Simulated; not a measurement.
C₈H₁₂AuN₄⁺ (relaxed from a model of [Au(NCMe)4]+, whose bonding it doesn't keep). The state is a singlet with charge 1. Geometry PBE-D4/def2-SVP, basis def2-TZVP.

| atom | x (Å) | y (Å) | z (Å) |
| --- | --- | --- | --- |
| Au1 | -1.554 | -0.176 | -0.839 |
| N2 | -0.688 | 0.338 | -2.536 |
| C3 | -0.195 | 0.692 | -3.530 |
| C4 | 0.412 | 1.135 | -4.767 |
| H5 | 0.035 | 2.144 | -5.031 |
| H6 | 0.160 | 0.431 | -5.586 |
| H7 | 1.514 | 1.179 | -4.655 |
| N8 | 1.351 | -0.688 | 0.319 |
| C9 | 2.077 | -1.596 | 0.469 |
| C10 | 2.978 | -2.724 | 0.656 |
| H11 | 3.178 | -2.884 | 1.734 |
| H12 | 3.943 | -2.536 | 0.144 |
| H13 | 2.531 | -3.648 | 0.239 |
| N14 | -2.526 | -0.731 | 0.787 |
| C15 | -3.124 | -0.987 | 1.753 |
| C16 | -3.873 | -1.298 | 2.951 |
| H17 | -4.367 | -0.382 | 3.333 |
| H18 | -3.193 | -1.694 | 3.732 |
| H19 | -4.648 | -2.059 | 2.728 |
| N20 | -0.923 | 2.288 | 0.467 |
| C21 | 0.126 | 2.466 | 0.957 |
| C22 | 1.439 | 2.650 | 1.553 |
| H23 | 2.027 | 1.720 | 1.414 |
| H24 | 1.349 | 2.863 | 2.637 |
| H25 | 1.972 | 3.494 | 1.072 |

```csv
run,HOMO (eV),LUMO (eV)
A,-13.16,-0.20
B,-9.33,-5.00
C,-9.51,-4.73
D,-10.49,-3.95
E,-11.56,-2.82
```

In the def2 sets Au takes a core potential; there is no spin–orbit coupling. In the singlet geometry the species has come apart into loosely held pieces.

Q: The runs used BHLYP, HF, PBE, PBE0, r2SCAN. Estimate which is which.

A: A HF (100 % exact exchange); B PBE (0 % exact exchange); C r2SCAN (0 % exact exchange); D PBE0 (25 % exact exchange); E BHLYP (50 % exact exchange). Exact exchange lowers occupied and raises empty levels; among semilocal functionals meta-GGAs tend to open the gap a little, and such runs are hard to tell apart. The gap grows from 4.33 eV (PBE) to 12.96 eV (HF).

Time and hardware: 5 timed runs behind this (inputs of 25 atoms) needed 12 to 31 s of wall time each (median 28 s), on 6 threads of Intel Xeon at 2.5 GHz. Of these: PBE-D4/def2-TZVP single point, 12 s. Launch command: `dft run in.yaml --threads 6 --pin off --events-out ev --progress --plain --max-ram 7833MiB`. The hosts were shared with other jobs. The program was a development build.
